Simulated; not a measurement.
Species: a nucleus of charge 113.6 with 113 electrons. Configuration: [Rn] 5f14 6d10 7s2 7p1.

All-electron calculation, scalar-relativistic Kohn-Sham, r2SCAN, spin-polarised, spherical densities, finite nucleus; open shells are filled with parallel spins first (spin-orbit coupling, left out, can overturn this in heavy ions); meta-GGA in the generalised Kohn-Sham scheme; Fermi nuclear charge, rms radius 6.08 fm (estimated from 0.836 A^(1/3) + 0.57 fm). Program: a radial shooting solver on a logarithmic mesh with Libxc functionals.

Energy parts (hartree):
part                        energy
total                  -48766.2227
kinetic                 65393.3097
electron-nucleus      -130708.8588
Hartree                 17250.0672
exchange-correlation     -700.7407

Orbitals (lengths in bohr, moments of r in powers of bohr; r(90%) holds 90 % of the orbital's charge):
orbital  occ.  eigenvalue (hartree)  r(90%)   <1/r>
1s up       1             -7352.155  0.0183   194.5
1s down     1             -7352.155  0.0183   194.5
2s down     1             -1509.436  0.0636   45.92
2s up       1             -1509.436  0.0636   45.92
2p up       3             -1121.745  0.0672   32.01
2p down     3             -1121.744  0.0672   32.01
3s up       1             -406.8699   0.155   16.28
3s down     1             -406.8697   0.155   16.28
3p up       3             -303.4702   0.173   12.55
3p down     3             -303.4701   0.173   12.55
3d up       5             -242.4488   0.164   11.24
3d down     5             -242.4487   0.164   11.24
4s up       1             -117.5416   0.319   7.097
4s down     1             -117.5415   0.319   7.097
4p up       3             -84.06154   0.363   5.719
4p down     3             -84.06138   0.363   5.719
4d up       5             -60.76578   0.383   5.101
4d down     5             -60.76563   0.383   5.101
4f up       7             -39.43317   0.375   4.729
4f down     7             -39.43302   0.375   4.729
5s up       1             -31.08487   0.620   3.348
5s down     1             -31.08441   0.620   3.348
5p up       3             -19.98940   0.723   2.724
5p down     3             -19.98908   0.723   2.724
5d up       5             -11.44270   0.828   2.333
5d down     5             -11.44230   0.828   2.333
6s up       1              -5.99433    1.26   1.541
6s down     1              -5.99306    1.26   1.540
5f up       7              -3.62607    1.02   1.907
5f down     7              -3.62547    1.02   1.907
6p down     3              -2.94145    1.60   1.177
6p up       3              -2.94130    1.60   1.178
6d up       5              -0.73509    2.36  0.8217
6d down     5              -0.73088    2.33  0.8274
7s up       1              -0.69678    3.21  0.5813
7s down     1              -0.67627    3.13  0.5932
7p up       1              -0.23583    5.09  0.3665
7p down     0              -0.18937    5.13  0.3723

The highest occupied level is 7p up at -6.417 eV. Summed over all electrons, <r^2> = 78.71 bohr^2, which gives a Langevin (diamagnetic) susceptibility term of -62.3 x 10^-6 cm^3/mol. The density falls to 0.001 e/bohr^3 at r = 4.39 bohr. Spin moment in Bohr magnetons: 1. The spin density at the nucleus is -130.6 e/bohr^3 (1s -2.1, 2s 1.4, 3s 0.8, 4s 0.2, 5s 0.9, 6s 4.1, 7s -135.8).

Timing: the calculation behind this took 0.28 s (wall time) on one thread (processor not recorded).
